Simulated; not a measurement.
Reactions of C2H8AlNSi, SMILES `C=C([SiH3])[NH][AlH2]`.

Computed with an electronic-structure code on PBE0-D4/def2-TZVP structures; ΔE is electronic, products minus reactants. CCSD(T)/CBS adds triple-zeta CCSD(T) − MP2 to the extrapolated MP2 energy (def2 sets, frozen cores). This one scheme is used for every species, atoms too. Functionals use def2-TZVPP. B3LYP here is the variant with VWN-RPA as its local correlation; programs differ in this. No spin–orbit coupling; open shells (•) take unrestricted orbitals. Spin–orbit coupling would lower the free atoms: a little for Al, C, Si. One conformer a species, not always the lowest. Close contacts that the SMILES don't draw, and that count in the energies: Al···F 2.01 Å in `FC[SiH2][NH][AlH2]`.

```tsv
reaction	ωB97X-V (kJ/mol)	CCSD/CBS(def2) (kJ/mol)	HF/CBS(def2) (kJ/mol)	B3LYP-D4 (kJ/mol)
`C=C([SiH3])[NH][AlH2]` + `NB(O)F` → `OB(F)[NH][AlH2]` + `C=C(N)[SiH3]`	-5	-4	-12	-1
`C=C([SiH3])[NH][AlH2]` → Al• + 2 C• + 8 H• + N• + Si•	4503	4419	3287	4497
`C=C([SiH3])[NH][AlH2]` + CH₃NH₂ → `C[NH][AlH2]` + `C=C(N)[SiH3]`	0	2	-3	1
`C=C([SiH3])[NH][AlH2]` + H₂S → `[AlH2][SH]` + `C=C(N)[SiH3]`	-22	-21	-28	-17
`C=C([SiH3])[NH][AlH2]` + H–F → `C=C(F)[NH][AlH2]` + SiH₄	29	48	11	35
`C=C([SiH3])[NH][AlH2]` + `N[SiH2]CF` → `FC[SiH2][NH][AlH2]` + `C=C(N)[SiH3]`	-32	-31	-31	-25
`C=C([SiH3])[NH][AlH2]` + CH₃OH → `C=C([SiH3])OC` + `[NH2][AlH2]`	-5	-2	-8	-1
`C=C([SiH3])[NH][AlH2]` + `C=N` → `C=[N][AlH2]` + `C=C(N)[SiH3]`	18	21	10	15
`C=C([SiH3])[NH][AlH2]` + `NBO` → `OB[NH][AlH2]` + `C=C(N)[SiH3]`	14	14	8	17
`C=C([SiH3])[NH][AlH2]` + H₂ → `C=C[SiH3]` + `[NH2][AlH2]`	-64	-75	-98	-58
```

Q: Give the CCSD(T)/CBS values in the same order. (An estimate is asked.)

A: Computed: -2, 4481, 3, -20, 53, -32, -1, 23, 15, -67 kJ/mol.

Largest T1 diagnostic: 0.018, for Al•.

Wall times of runs on species here (2 to 13 atoms): PBE0-D4/def2-TZVPP single point (22 runs), 0.05 to 3.8 s each on 2 to 4 threads; wB97X-V/def2-TZVPP single point (22 runs), 0.15 to 11 s each on 2 to 4 threads; PBE0-D4/def2-TZVP relaxation (22 runs), 0.15 to 40 s each on 2 to 4 threads; PBE0-D4/def2-TZVP vibrational analysis (18 runs), 0.15 s to 2.8 min each on 2 threads. They ran on various AMD EPYC and Arm Neoverse processors (where recorded). Some hosts were shared, and the program was a development build.
